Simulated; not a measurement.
`C=C=N[SiH](F)F` + `BNB` → `BN[SiH](F)F` + `BN=C=C`  (redistribution)

Gas-phase electronic energies from the program, PBE0-D4/def2-TZVP geometries. CBS: MP2 limit from def2 TZ/QZ plus the TZ coupled-cluster correction, frozen cores. DFT in def2-TZVPP. One conformer a species, not always the lowest.

`C=C=N[SiH](F)F`:

```xyz
9

C    -0.208    0.059    2.207
C     0.213    0.144    0.975
N     0.654    0.243   -0.146
Si    0.136   -0.019   -1.747
F    -1.283   -0.717   -1.819
F     1.170   -1.003   -2.420
H    -0.057   -0.852    2.768
H    -0.717    0.897    2.664
H     0.093    1.248   -2.483
```

`BNB`:

Z-matrix (Å, degrees):
```
B
N 1 1.417
H 1 1.197 2 119.5
H 1 1.194 2 118.5 3 180.0
B 2 1.417 1 125.8 3 -180.0
H 2 1.011 1 117.1 3 0.0
H 5 1.197 2 119.4 1 -180.0
H 5 1.194 2 118.5 1 -0.0
```

`BN[SiH](F)F`:

Cartesian coordinates in Å:
```
B 0.944 0.058 -1.241
N 0.483 -0.451 -0.016
Si -0.859 0.166 0.853
F -1.961 -0.960 1.028
F -0.417 0.550 2.325
H 1.889 -0.445 -1.772
H 0.373 0.991 -1.726
H 0.979 -1.241 0.377
H -1.432 1.331 0.172
```

`BN=C=C`:

Cartesian coordinates in Å:
```
B -1.284 1.443 -0.209
N -0.374 0.420 -0.061
C 0.417 -0.468 0.068
C 1.281 -1.440 0.209
H -2.046 1.399 -1.129
H -1.277 2.333 0.587
H 1.298 -2.259 -0.496
H 1.983 -1.428 1.032
```

**Question.** Is it downhill or uphill in electronic energy at CCSD(T)/CBS, and by how much? (Best estimate.)

**Answer.** The calculation gave: Downhill: ΔE = -9.1 kJ/mol.

**Question.** What do these levels give: PBE-QIDH, HF/def2-SVP, HF/def2-TZVPP, MP2/def2-QZVPP, SCS-MP2/def2-QZVPP, HF/CBS(def2)? (Estimate.)

**Answer.** Computed: PBE-QIDH -8.7, HF/def2-SVP -1.6, HF/def2-TZVPP 6.6, MP2/def2-QZVPP -6.0, SCS-MP2/def2-QZVPP -3.6, HF/CBS(def2) 7.2 kJ/mol.

Largest T1 diagnostic among the species: 0.017.

From r2SCAN to r2SCAN0 (25 % exact exchange), in def2-TZVPP and without D4, ΔE moves by +5.2 kJ/mol. At CCSD(T), def2-SVP lies −9.1 kJ/mol from the extrapolated value and def2-TZVPP +0.2 kJ/mol.

Wall-clock times of runs on species here (8 to 9 atoms): PBE0-D4/def2-TZVPP single point (4 runs), 0.85 to 2.9 s each; CCSD(T)/def2-SVP single point (4 runs), 0.5 to 4.8 s each; MP2/def2-QZVPP single point (4 runs), 5.5 to 25 s each; PBE0-D4/def2-TZVP relaxation (4 runs), 5 to 43 s each; PBE0-D4/def2-TZVP vibrational analysis (4 runs), 24 s to 2.2 min each; CCSD(T)/def2-TZVPP single point (4 runs), 6.5 s to 2.9 min each. They ran on 2 to 4 threads of various Arm Neoverse and Intel Xeon processors (where recorded). Some hosts were shared, so the times are rough. The program was a development build.
